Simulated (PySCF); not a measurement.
**19F chemical shifts**

[PySCF 2.14: PBE0/pcSseg-1 with gauge-including orbitals; geometry from GFN2-xTB; a single conformation; averaged over atoms made equivalent by symmetry, fast rotation or ring inversion; no relativistic terms; in vacuum]

Shieldings were converted by a linear fit to measured shifts: 19F: δ = 146.13 − 0.903σ +14.6 on sp3 carbon (rms 6.0 ppm, 223 shifts, 7.0 ppm with the 5 outliers that the fit left out vs CFCl3, solution or neat liquid). Occasional misses reach two or three times the rms, and more in compound classes unlike the fitted ones.

(1) Give the 19F shifts of `C=CCC1=C(CF)C1`.

(2) Order these by 19F shift, lowest first.
A. O[SiH](O)O[SiH2]C(F)(F)F
B. CCC#C/C=C/CF
C. C#C[C@@H]1[C@H](C)C[C@@H]1F
D. N#C[C@@H]1CCN[SiH2]/C1=C/F
E. C=C(C)C1=C(CF)C1
F. CC/C(F)=C1\C=CC1

Results:

(1) 
```json
{"compound": "C=CCC1=C(CF)C1", "environment": "fluorine on an sp3 carbon", "δ (ppm)": "-221.2"}
```

(2) B (-229.5 ppm, fluorine on an sp3 carbon), E (-217.6 ppm, fluorine on an sp3 carbon), C (-171.6 ppm, fluorine on an sp3 carbon), F (-126.9 ppm, vinylic fluorine), D (-97.7 ppm, vinylic fluorine), A (-66.8 ppm, fluorine of a CF3 group).

Timing: 7 timed runs behind this (PBE0/pcSseg-1 NMR shielding; inputs of 14 to 19 atoms) took 47 to 86 s of wall time each (median 58 s), on one thread of Arm Neoverse N1 or Arm Neoverse V1. The hosts were shared with other jobs.
